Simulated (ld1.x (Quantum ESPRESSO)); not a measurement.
**Building the ultrasoft potential for boron (LDA (PZ), scalar-relativistic).**

```json
{
 "Element": "B",
 "Generator": "ld1.x (Quantum ESPRESSO) 7.5",
 "Type": "ultrasoft",
 "Functional": "LDA (PZ)",
 "Relativity": "scalar-relativistic",
 "Frozen core": "[He]",
 "Valence charge": "3",
 "Reference configuration": "2s1 2p0 (charge +2)",
 "Partial waves": "2s (bound): rcut 1.40, rcutus 1.60 bohr; 2s channel at 1.85 Ry: rcut 1.40, rcutus 1.60 bohr; 2p (bound, empty): rcut 2.55, rcutus 3.15 bohr; 2p channel at -1.55 Ry: rcut 2.55, rcutus 3.15 bohr",
 "Local potential": "all-electron potential smoothed inside 2.30 bohr (lloc = -1)",
 "Core correction": "none",
 "Augmentation charge": "built from norm-conserving waves at rcut, not smoothed further"
}
```

Question: Is the overlap operator S = 1 + Σ q|β⟩⟨β| positive definite (Bessel basis up to 400 Ry)?

Answer: Yes: its lowest eigenvalue is 0.57 (s channel).

Test run stopped at test 2 of 9 (negative rho), 1 before it not solved. Not counted: 2s2 2p1 (pseudo-atom not self-consistent, printed error -1.5 eV).

A Bessel basis up to 400 Ry misses an occupied level by 0.11 Ry, so cutoffs and ghosts were not judged.

The calculation behind this took 1.6 s of wall time on one thread (processor not recorded).
